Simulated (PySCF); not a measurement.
Isomers of C7H8S.

All values: CAM-B3LYP/def2-SVPD (PySCF) at GFN2-xTB geometries, gas phase, one conformer each. Core orbitals are frozen in the response; Δα² is half the sum of the squared differences of the principal polarisabilities.

Task: Rank by dipole moment, highest first.
A. `[cH:1]1[cH:2][c:3]([CH:4]2[CH2:5][CH2:6]2)[cH:7][s:8]1` with C2–C3–C4–C5 35°
B. `C#C[C@]1(C)CCC1=S`
C. `[CH2:1]=[CH:2][CH2:3][C:4]#[C:5][C:6]([CH3:7])=[S:8]` with C1–C2–C3–C4 122°
D. `[SH:1][CH2:2][c:3]1[cH:4][cH:5][cH:6][cH:7][cH:8]1` with H–S1–C2–C3 -56°, S1–C2–C3–C4 -81°
E. `[CH3:1][S:2][CH:3]=[C:4]1[CH:5]=[CH:6][CH:7]=[CH:8]1` with C1–S2–C3–C4 180°
F. `[cH:1]1[cH:2][s:3][c:4]([CH:5]2[CH2:6][CH2:7]2)[cH:8]1` with S3–C4–C5–C6 -37°

Result: C (3.33 D), E (2.85 D), B (2.67 D), D (1.53 D), A (1.06 D), F (0.79 D).

Task: Rank by HOMO–LUMO gap, highest first.
A. `[CH3:1][C:2]#[C:3][CH:4]([SH:5])[C:6]#[C:7][CH3:8]` with C3–C4–S5–H -54°
B. `[SH:1][CH2:2][c:3]1[cH:4][cH:5][cH:6][cH:7][cH:8]1` with H–S1–C2–C3 -56°, S1–C2–C3–C4 -81°
C. `C#C[C@]1(C)CCC1=S`
D. `[CH3:1][S:2][CH:3]=[C:4]1[CH:5]=[CH:6][CH:7]=[CH:8]1` with C1–S2–C3–C4 180°
E. `[CH2:1]=[CH:2][CH2:3][C:4]#[C:5][C:6]([CH3:7])=[S:8]` with C1–C2–C3–C4 122°
F. `[CH3:1][c:2]1[cH:3][cH:4][c:5]([SH:6])[cH:7][cH:8]1` with C4–C5–S6–H 0° (p-toluenethiol)

Result: A (8.87 eV), B (8.48 eV), F (8.02 eV), C (6.69 eV), D (6.54 eV), E (6.20 eV).

All values together:

```
           SMILES  μ (D)  HOMO (eV)  LUMO (eV)  α (Å³)  Δα (Å³)
   C#CC1(C=C)CSC1   1.72      -7.80       0.73   14.24     2.97
    C=CCC#CC(C)=S   3.33      -7.69      -1.48   16.65    10.59
    CSC=C1C=CC=C1   2.85      -7.35      -0.80   16.85    15.94
     CC#CC(S)C#CC   1.80      -8.18       0.69   15.64     7.05
   c1csc(C2CC2)c1   0.79      -7.52       0.74   14.02     6.65
     Cc1ccc(S)cc1   1.56      -7.38       0.64   15.20    10.17
       SCc1ccccc1   1.53      -8.00       0.48   14.89     7.07
C#C[C@]1(C)CCC1=S   2.67      -7.79      -1.10   14.56     3.31
   c1cc(C2CC2)cs1   1.06      -7.70       0.80   14.09     7.24
```

Conformers: `[CH:1]#[C:2][C:3]1([CH:4]=[CH2:5])[CH2:6][S:7][CH2:8]1` with C2–C3–C4–C5 -93°, C2–C3–C6–S7 -106°, C3–C6–S7–C8 -8°, C6–S7–C8–C3 8°, C2–C3–C8–S7 106°; `[CH2:1]=[CH:2][CH2:3][C:4]#[C:5][C:6]([CH3:7])=[S:8]` with C1–C2–C3–C4 122°; `[CH3:1][S:2][CH:3]=[C:4]1[CH:5]=[CH:6][CH:7]=[CH:8]1` with C1–S2–C3–C4 180°; `[CH3:1][C:2]#[C:3][CH:4]([SH:5])[C:6]#[C:7][CH3:8]` with C3–C4–S5–H -54°; `[cH:1]1[cH:2][s:3][c:4]([CH:5]2[CH2:6][CH2:7]2)[cH:8]1` with S3–C4–C5–C6 -37°; `[CH3:1][c:2]1[cH:3][cH:4][c:5]([SH:6])[cH:7][cH:8]1` with C4–C5–S6–H 0°; `[SH:1][CH2:2][c:3]1[cH:4][cH:5][cH:6][cH:7][cH:8]1` with H–S1–C2–C3 -56°, S1–C2–C3–C4 -81°; `[cH:1]1[cH:2][c:3]([CH:4]2[CH2:5][CH2:6]2)[cH:7][s:8]1` with C2–C3–C4–C5 35°.

Run times: 9 timed runs behind this (TDDFT CAM-B3LYP/def2-SVPD; inputs of 16 atoms) took 52 s to 1.7 min of wall time each (median 92 s), on one thread of Arm Neoverse N1 or Arm Neoverse V1 (where recorded). Some hosts were shared with other jobs, which can slow a run.
